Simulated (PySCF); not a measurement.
Compound: C5H6OS2 (charge -1 and doublet state).
Structure used (GFN2-xTB), in Å, numbered top down from 1:
```
atom  x, y, z in Å
C1     2.6244    0.4886    0.1831
O2     1.8156    0.0677   -0.8916
C3     0.4831   -0.0706   -0.5518
C4    -0.2768   -1.2148   -0.6187
C5    -1.5915   -1.0378   -0.2120
C6    -1.9561    0.2947    0.0265
S7    -3.2039    0.6754    1.2523
S8    -0.4686    1.3276   -0.0451
H9     3.6347    0.6200   -0.2087
H10    2.2597    1.4395    0.5890
H11    2.6359   -0.2553    0.9913
H12    0.1408   -2.1556   -0.9473
H13   -2.3136   -1.8354   -0.1333
H14   -3.7843    1.6556    0.5292
```

The hyperfine couplings belong to this conformer and change with its torsions.

The species is `[C-]1(SC(=C[CH]1)S)OC` [radical] (charge -1).

The calculation used UKS B3LYP, pcH-1 on C H O S, non-relativistic, mean-field spin-orbit, GIAO in PySCF 2.14.0. Whether the extra electron is bound in the gas phase wasn't checked; a finite basis holds it in any case. The geometry wasn't refined by DFT: couplings that depend on bond lengths, twists or pyramidal angles can differ widely from those at the functional's own minimum, by a factor of two or more for some ions and for spin on atoms past the first row. The SCF solution wasn't tested for stability.

Task: Match the computed a_iso(13C) values +257.9, +46.5, +26.7, -22.2, +9.3 MHz with the sites C1; C3; C4; C5; C6.

Result: 
```
site  a_iso (MHz)  ρ(0) (bohr⁻³)                 position  distance from C3 (Å)  spin population  largest |T| (MHz)
  C1        +26.7        +0.0238          2 bonds from C3                  2.33            +0.02                5.4
  C3        +46.5        +0.0411  largest spin population                  0.00            +0.35               70.7
  C4        -22.2        -0.0198           1 bond from C3                  1.38            -0.09                9.9
  C5         +9.3        +0.0083           1 bond from C6                  2.31            +0.19               32.6
  C6       +257.9        +0.2293         a main spin site                  2.53            +0.32               55.0
```

Task: The isotropic 33S couplings are +21.9, +2.0 MHz. Assign them to S7; S8.

Result: 
| site | a_iso (MHz) | ρ(0) (bohr⁻³) | position | distance from C3 (Å) | spin population | largest \|T\| (MHz) |
| --- | --- | --- | --- | --- | --- | --- |
| S7 | +2.0 | +0.0064 | 1 bond from C6 | 4.17 | +0.07 | 16.6 |
| S8 | +21.9 | +0.0649 | 1 bond from C3 | 1.77 | +0.13 | 32.6 |

Task: Match the computed a_iso(1H) values +43.0, -13.2, +4.6, -1.7 MHz (means over equivalent nuclei) with the sites H9/H10/H11; H12; H13; H14.

Result: 
| site | a_iso (MHz) | ρ(0) (bohr⁻³) | position | distance from C3 (Å) | bound to | spin population there | largest \|T\| (MHz) |
| --- | --- | --- | --- | --- | --- | --- | --- |
| H9/H10/H11 | -1.7 | -0.0004 | 3 bonds from C3 | 2.83 | C1 | +0.02 | 3.4 |
| H12 | +4.6 | +0.0010 | 2 bonds from C3 | 2.15 | C4 | -0.09 | 2.9 |
| H13 | -13.2 | -0.0030 | 2 bonds from C6, on C5 of spin population +0.19 | 3.33 | C5 | +0.19 | 9.4 |
| H14 | +43.0 | +0.0096 | 2 bonds from C6 | 4.73 | S7 | +0.07 | 4.9 |

ρ(0) is the spin density at the nucleus and T the dipolar tensor; a_iso includes a spin–orbit part; entries for several nuclei are means. The Mulliken spin populations are largest on C3 (+0.35), C6 (+0.32), C5 (+0.19) and S8 (+0.13). Three atoms exceed +0.15. The positive populations add up to 1.10 and the negative ones to -0.10, together 2S = 1. Main spin sites, with 60 % or more of the largest population: C3, C6; positions count bonds from the nearest.

Examples of negative spin density at the nucleus (bohr⁻³): C4 (-0.0198) and H13 (-0.0030).

Class means assume fast exchange of nuclei equivalent by connectivity; if that motion is slow, each nucleus keeps its own coupling.

C4, the radical centre as drawn in `CO[C-]1[CH]C=C(S)S1`, holds a spin population of -0.09 out of 1.

Cost: the PySCF run behind this (14 atoms in its input) needed 90 s on one thread of Arm Neoverse V2, with a peak memory of 0.97 GiB. The host was shared with other jobs, which can slow a run.
